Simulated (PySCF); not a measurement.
PySCF input (TPSS/def2-TZVPD):

```python
from pyscf import gto, scf, dft

mol = gto.M(
    atom='''
    As    0.01441546    0.01990738    0.05382047
    H    -0.74881584   -1.03350634   -0.75816386
    H    -1.19082544    1.15022297   -0.50923401
    H     1.46393108   -0.77366026   -0.50867770
    ''',
    basis='def2-tzvpd',
    charge=-1,
    spin=1,
    verbose=4,
)

mf = dft.UKS(mol, xc='tpss').density_fit(auxbasis='def2-universal-jkfit')
mf.grids.level = 3
mf.conv_tol = 1e-9
mf.max_cycle = 100
mf.max_memory = 1500
mf.kernel()
if not mf.converged:
    mf = mf.newton()
    mf.kernel(mf.make_rdm1())
for _ in range(2):
    mo, _, stable, _ = mf.stability(return_status=True)
    if stable:
        break
    mf.kernel(mf.make_rdm1(mo, mf.mo_occ))
mf.analyze()
```

Part of the output, from the last SCF cycle to the first rows of the spin-density table:

```
Extra cycle  E= -2237.56986164726  delta_E= 2.36e-11  |g|= 7.1e-06  |ddm|= 3.65e-05
converged SCF energy = -2237.56986164726  <S^2> = 0.75544478  2S+1 = 2.0054374
uhf_internal: lowest eigs of H = [0.19190229 0.19753259 0.27886048]
<class 'pyscf.df.df_jk.DFUKS'> wavefunction is stable in the internal stability analysis
**** SCF Summaries ****
Total Energy =                       -2237.569861647255493
Nuclear Repulsion Energy =              32.028729188031505
One-electron Energy =                -3188.025844108120509
Two-electron Energy =                  918.427253272833582
Two-electron Coulomb Energy =         1002.631450868513753
DFT Exchange-Correlation Energy =      -84.204197595680213
HOMO-LUMO gap [eV] =                     1.086584149121488
**** MO energy ****
                             alpha | beta                alpha | beta
MO #1   energy= -424.561877809649  | -424.56127188889   occ= 1 | 1
MO #2   energy= -53.0890706278343  | -53.0887883070535  occ= 1 | 1
MO #3   energy= -47.3947499774875  | -47.3943291601758  occ= 1 | 1
MO #4   energy= -47.3936123812377  | -47.3932057646148  occ= 1 | 1
MO #5   energy= -47.3927205190312  | -47.3920755988205  occ= 1 | 1
MO #6   energy= -6.55418026558873  | -6.55321524726274  occ= 1 | 1
MO #7   energy= -4.62966455641886  | -4.629525268534    occ= 1 | 1
MO #8   energy= -4.6272607817862   | -4.62583352599911  occ= 1 | 1
MO #9   energy= -4.62363578729501  | -4.62196146337283  occ= 1 | 1
MO #10  energy= -1.27055853243496  | -1.26958071227447  occ= 1 | 1
MO #11  energy= -1.2697597752314   | -1.26887190555677  occ= 1 | 1
MO #12  energy= -1.26692120765587  | -1.26567224876132  occ= 1 | 1
MO #13  energy= -1.26564770896859  | -1.2627885824313   occ= 1 | 1
MO #14  energy= -1.26489652688643  | -1.26241041382453  occ= 1 | 1
MO #15  energy= -0.3347243833976   | -0.323605467640286 occ= 1 | 1
MO #16  energy= -0.117391770198142 | -0.0972503641603737 occ= 1 | 1
MO #17  energy= -0.0895807271119899 | -0.0804229377828607 occ= 1 | 1
MO #18  energy= -0.00215213685534454 | 0.0146574896212073 occ= 1 | 1
MO #19  energy= 0.0822299710097649 | 0.122161202308416  occ= 1 | 0
MO #20  energy= 0.162540250692637  | 0.167810412133878  occ= 0 | 0
MO #21  energy= 0.199290422770348  | 0.214898767734938  occ= 0 | 0
MO #22  energy= 0.236572011666805  | 0.247361804855611  occ= 0 | 0
MO #23  energy= 0.250693997681369  | 0.256462901166653  occ= 0 | 0
MO #24  energy= 0.251927506945775  | 0.262420534997034  occ= 0 | 0
MO #25  energy= 0.260347367485821  | 0.265417307187875  occ= 0 | 0
MO #26  energy= 0.266033166543991  | 0.269661053364909  occ= 0 | 0
MO #27  energy= 0.296627935702526  | 0.309206600529979  occ= 0 | 0
MO #28  energy= 0.306637091117344  | 0.319316362774359  occ= 0 | 0
MO #29  energy= 0.341255465399659  | 0.347586637097509  occ= 0 | 0
MO #30  energy= 0.351537896446202  | 0.367336918764551  occ= 0 | 0
MO #31  energy= 0.373429884200284  | 0.379629269191303  occ= 0 | 0
MO #32  energy= 0.375869346394685  | 0.385951527139976  occ= 0 | 0
MO #33  energy= 0.392851058723774  | 0.399438067950302  occ= 0 | 0
MO #34  energy= 0.403486588652423  | 0.413153818963135  occ= 0 | 0
MO #35  energy= 0.430466755795377  | 0.436955960139893  occ= 0 | 0
MO #36  energy= 0.46695951851009   | 0.476882381806297  occ= 0 | 0
MO #37  energy= 0.533551963989226  | 0.54755117228395   occ= 0 | 0
MO #38  energy= 0.542796663033468  | 0.549075357743588  occ= 0 | 0
MO #39  energy= 0.54686985158872   | 0.559098008527514  occ= 0 | 0
MO #40  energy= 0.585078844593867  | 0.597217153816761  occ= 0 | 0
MO #41  energy= 0.613133788858783  | 0.624979081662878  occ= 0 | 0
MO #42  energy= 0.640804554455141  | 0.649013175454471  occ= 0 | 0
MO #43  energy= 0.686303231670907  | 0.707730499861798  occ= 0 | 0
MO #44  energy= 0.701768840749899  | 0.715786509734922  occ= 0 | 0
MO #45  energy= 0.730691929767431  | 0.743223921337445  occ= 0 | 0
MO #46  energy= 0.796816669315985  | 0.811803415935681  occ= 0 | 0
MO #47  energy= 0.830535647811599  | 0.842234796058698  occ= 0 | 0
MO #48  energy= 0.993168897896142  | 1.00301100925691   occ= 0 | 0
MO #49  energy= 1.34395532358218   | 1.35581768684457   occ= 0 | 0
MO #50  energy= 1.34648144475312   | 1.36217724880714   occ= 0 | 0
MO #51  energy= 1.34970465661575   | 1.36447238808336   occ= 0 | 0
MO #52  energy= 1.3605303824381    | 1.38520960051679   occ= 0 | 0
MO #53  energy= 1.37517406898793   | 1.38797343806283   occ= 0 | 0
MO #54  energy= 1.38719797543584   | 1.40169282294819   occ= 0 | 0
MO #55  energy= 1.40387831497799   | 1.41878356218235   occ= 0 | 0
MO #56  energy= 1.41089774698772   | 1.42339951812662   occ= 0 | 0
MO #57  energy= 1.42664788637163   | 1.43600470722879   occ= 0 | 0
MO #58  energy= 1.50602442170662   | 1.52316583037144   occ= 0 | 0
MO #59  energy= 1.54360295608234   | 1.55586984074324   occ= 0 | 0
MO #60  energy= 1.64390750770893   | 1.6582783506561    occ= 0 | 0
MO #61  energy= 1.84368361229755   | 1.86806082359992   occ= 0 | 0
MO #62  energy= 1.89532494290086   | 1.93224953176512   occ= 0 | 0
MO #63  energy= 1.95687933359329   | 1.98316678544891   occ= 0 | 0
MO #64  energy= 2.04277535318667   | 2.07890308138979   occ= 0 | 0
MO #65  energy= 2.1199325382871    | 2.13446764933358   occ= 0 | 0
MO #66  energy= 2.23886939900876   | 2.25625502907348   occ= 0 | 0
MO #67  energy= 2.31389865121966   | 2.32766240459719   occ= 0 | 0
MO #68  energy= 2.37064244539658   | 2.38437540051823   occ= 0 | 0
MO #69  energy= 2.4731152554675    | 2.48202605007162   occ= 0 | 0
MO #70  energy= 2.6305702147686    | 2.65119546310025   occ= 0 | 0
MO #71  energy= 2.71611012173396   | 2.75459454415134   occ= 0 | 0
MO #72  energy= 2.82559185004925   | 2.83278445300161   occ= 0 | 0
MO #73  energy= 3.06257301575275   | 3.09896637656192   occ= 0 | 0
MO #74  energy= 3.15564200511837   | 3.17693048214151   occ= 0 | 0
MO #75  energy= 3.17928989526993   | 3.21166181437609   occ= 0 | 0
MO #76  energy= 3.39711306554217   | 3.40414854368581   occ= 0 | 0
MO #77  energy= 3.40992662596503   | 3.41678266217468   occ= 0 | 0
MO #78  energy= 3.46039977154213   | 3.46775655542555   occ= 0 | 0
MO #79  energy= 3.58972962812905   | 3.60526244928821   occ= 0 | 0
MO #80  energy= 3.87246995928601   | 3.88667541693346   occ= 0 | 0
MO #81  energy= 6.19576579526945   | 6.2016008518618    occ= 0 | 0

To work with the spin densities directly, `use mulliken_meta_spin()` only printing them here.

 ** Mulliken spin pop alpha/beta on meta-lowdin orthogonal AOs **
 ** Mulliken Spin Density (per AO)  **
spin_pop of  0 As 1s        0.00000
spin_pop of  0 As 2s        0.00000
spin_pop of  0 As 3s        0.00001
spin_pop of  0 As 4s        0.05943
spin_pop of  0 As 5s        0.00906
spin_pop of  0 As 6s        0.01628
spin_pop of  0 As 7s        0.00804
spin_pop of  0 As 2px       0.00000
spin_pop of  0 As 2py       0.00000
spin_pop of  0 As 2pz       0.00000
spin_pop of  0 As 3px      -0.00000
spin_pop of  0 As 3py       0.00000
spin_pop of  0 As 3pz       0.00001
spin_pop of  0 As 4px       0.04918
spin_pop of  0 As 4py       0.13800
spin_pop of  0 As 4pz       0.15117
spin_pop of  0 As 5px       0.00050
spin_pop of  0 As 5py       0.00121
```
